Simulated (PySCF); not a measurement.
Ga2(mu-OMe)2(F)4 (C2H6F4Ga2O2), SMILES [F][Ga]([O]C)[F].[F][Ga]([F])[O]C (of the two monomers; the molecule is their bridged dimer), neutral, multiplicity 1. Atoms are numbered in the order given.

```xyz
16

Ga     0.0000     0.0000     1.4465
Ga     0.0000     0.0000    -1.4465
O     -0.5772    -1.1154     0.0000
C     -0.5813    -2.5525     0.0000
H     -0.0566    -2.9198     0.8938
H     -1.6198    -2.9148     0.0000
H     -0.0566    -2.9198    -0.8938
F      1.2396    -0.8562     2.3372
F     -1.2396     0.8562     2.3372
O      0.5772     1.1154     0.0000
C      0.5813     2.5525     0.0000
H      0.0566     2.9198    -0.8938
H      0.0566     2.9198     0.8938
H      1.6198     2.9148     0.0000
F      1.2396    -0.8562    -2.3372
F     -1.2396     0.8562    -2.3372
```
Charge 0, spin multiplicity 1.

The structure is a stationary point at B3LYP-D3(BJ)/def2-SVP. The isomer is the one that the SMILES or the coordinates give; other isomers of the formula were not compared. Other conformers were not sampled.

Computed with B3LYP/pcSseg-1 (PySCF).

GIAO shieldings, no solvent; atoms alike by connectivity are averaged. δ = σ(ref) − σ: ¹⁷O against H2O (σ = 333.8 ppm); ¹³C against TMS (σ = 181.3 ppm); ¹H against TMS (σ = 31.68 ppm); ¹⁹F against CFCl3 (σ = 161.7 ppm), references at their B3LYP-D3(BJ)/def2-TZVP geometries, non-relativistic.

Problem. Estimate the chemical shifts. (An estimate is asked for; the answer gives what the named calculation found.)

Solution. 
```tsv
nucleus	atoms	count	δ (ppm)
¹⁷O	O3, O10	2	30.1
¹³C	C4, C11	2	61.2
¹H	H5, H6, H7, H12, H13, H14	6	4.30
¹⁹F	F8, F9, F15, F16	4	-228.6
```
